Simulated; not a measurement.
Computed with an electronic-structure code on PBE0-D4/def2-TZVP structures; ΔE is electronic, products minus reactants. CBS: MP2 limit from def2 TZ/QZ plus the TZ coupled-cluster correction, frozen cores. Functionals use def2-TZVPP. HSE06 is defined as in plane-wave codes. def2 core potentials past Kr. For Ge, In outer-core shells are correlated without core-valence functions, which leaves a few kJ/mol of doubt a bond. Scalar relativity is left out up to krypton. Each species was taken in one conformer, which may not be the lowest.

`[CH3][In]([F])[GeH3]` + `C=C[SiH](F)F` → `C=C[SiH](F)[GeH3]` + `[CH3][In]([F])[F]`  (redistribution)

```csv
level,ΔE (kJ/mol)
HSE06-D4,134.7
MP2/def2-QZVPP,145.8
```

Problem. What does CCSD(T)/CBS give? (Best estimate.)

Solution. Computed: +140.6 kJ/mol. The listed levels differ from it by -5.9, 5.2 kJ/mol.

Largest T1 diagnostic among the species: 0.016.

At CCSD(T), def2-SVP lies −8.8 kJ/mol from the extrapolated value and def2-TZVPP +2.5 kJ/mol. The D4 term adds −3.1 kJ/mol with B3LYP and −1.8 kJ/mol with PBE0; it sums over pairs of atoms, weighted by their polarisabilities, and B3LYP, whose exchange is more repulsive, gets the larger term. In def2-TZVPP, CCSD(T) changes the Hartree–Fock value by −9.5 kJ/mol (the triples alone add −3.7 kJ/mol) and MP2 changes it by −5.2 kJ/mol.

B3LYP here is the variant with VWN-RPA as its local correlation; programs differ in this.

CCSD(T)/CBS has its own doubt, a few kJ/mol and more with outer-core shells, so smaller differences from it don't rank the levels.

Wall-clock times of runs on species here (7 to 12 atoms): PBE0-D4/def2-TZVPP single point (4 runs), 1.6 to 4.4 s each on 2 to 4 threads, plus one NVIDIA H100 GPU for one of the runs; CCSD(T)/def2-QZVPP single point, 2.6 min on one NVIDIA H100 GPU, with 2 threads. The processor was Arm Neoverse V1 (where recorded). Some hosts and some GPUs were shared with other jobs. The program was a development build.
